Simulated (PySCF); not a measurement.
C₅H₁₂Si, SMILES C[C@@H]1C[C@@]1(C)[SiH3]. Atoms are numbered in the order given.

```xyz
18

C     -2.2548     0.9406     0.0846
C     -1.2275    -0.1672    -0.0081
C     -0.5245    -0.7071     1.2115
C      0.2728     0.0836     0.1793
C      0.7785     1.4708     0.5508
Si     1.4232    -0.8938    -0.9495
H     -2.0246     1.6612     0.8934
H     -3.2613     0.5231     0.2951
H     -2.3223     1.5113    -0.8651
H     -1.4774    -0.9239    -0.7743
H     -0.3707    -1.7946     1.3075
H     -0.7174    -0.1986     2.1716
H      0.8797     2.1222    -0.3429
H      0.1031     1.9866     1.2632
H      1.7756     1.4137     1.0359
H      0.8151    -2.2426    -1.2358
H      2.7725    -1.0972    -0.3075
H      1.6370    -0.1725    -2.2565
```

Geometry optimised at PBE-D3(BJ)/def2-SVP. The structure was generated by enumeration; whether it is a known compound was not checked.

These are PBE/def2-TZVP run with PySCF values and carry that method's errors.

ESP charges are fitted to the potential on shells at 1.4 to 2.0 van der Waals radii. Atomic charges (e):

```tsv
atom	IAO	Löwdin	Mulliken	meta-Löwdin	ESP fit
C1	-0.42	-0.30	(withheld)	-0.34	-0.59
C2	-0.12	-0.23	-0.09	-0.09	0.21
C3	-0.29	-0.20	-0.24	-0.24	-0.59
C4	-0.24	-0.35	(withheld)	-0.18	0.33
C5	-0.42	-0.29	-0.38	-0.34	-0.65
Si6	0.55	0.27	(withheld)	0.42	0.01
H7	0.14	0.12	0.10	0.11	0.16
H8	0.15	0.13	0.12	0.12	0.16
H9	0.14	0.13	0.12	0.12	0.14
H10	0.14	0.15	0.10	0.11	0.04
H11	0.14	0.13	(withheld)	0.12	0.17
H12	0.14	0.14	(withheld)	0.12	0.20
H13	0.14	0.13	0.12	0.11	0.17
H14	0.14	0.12	0.11	0.11	0.17
H15	0.14	0.13	0.13	0.12	0.17
H16	-0.11	-0.03	(withheld)	-0.08	-0.04
H17	-0.11	-0.03	(withheld)	-0.09	-0.03
H18	-0.11	-0.03	(withheld)	-0.09	-0.04
```

Q: Complete the blanks. (The exact figures need the calculation; the answer reports its results.)

A: 
- C1, Mulliken: -0.35
- C4, Mulliken: 0.04
- Si6, Mulliken: 0.11
- H11, Mulliken: 0.11
- H12, Mulliken: 0.10
- H16, Mulliken: -0.03
- H17, Mulliken: -0.03
- H18, Mulliken: -0.03

Computed Mayer and Wiberg (Löwdin basis) orders of the bonds:
```json
[
 {"bond": "C1–C2", "Mayer": "1.00", "Wiberg": "1.27"},
 {"bond": "C2–C3", "Mayer": "1.00", "Wiberg": "1.21"},
 {"bond": "C2–C4", "Mayer": "0.89", "Wiberg": "1.11"},
 {"bond": "C3–C4", "Mayer": "0.93", "Wiberg": "1.16"},
 {"bond": "C4–C5", "Mayer": "0.96", "Wiberg": "1.23"},
 {"bond": "C4–Si6", "Mayer": "1.02", "Wiberg": "1.06"},
 {"bond": "C1–H7", "Mayer": "0.96", "Wiberg": "0.89"},
 {"bond": "C1–H8", "Mayer": "0.96", "Wiberg": "0.90"},
 {"bond": "C1–H9", "Mayer": "0.97", "Wiberg": "0.90"},
 {"bond": "C2–H10", "Mayer": "0.95", "Wiberg": "0.80"},
 {"bond": "C3–H11", "Mayer": "0.94", "Wiberg": "0.87"},
 {"bond": "C3–H12", "Mayer": "0.94", "Wiberg": "0.86"},
 {"bond": "C5–H13", "Mayer": "0.97", "Wiberg": "0.90"},
 {"bond": "C5–H14", "Mayer": "0.95", "Wiberg": "0.88"},
 {"bond": "C5–H15", "Mayer": "0.96", "Wiberg": "0.89"},
 {"bond": "Si6–H16", "Mayer": "0.93", "Wiberg": "0.94"},
 {"bond": "Si6–H17", "Mayer": "0.94", "Wiberg": "0.95"},
 {"bond": "Si6–H18", "Mayer": "0.94", "Wiberg": "0.95"}
]
```
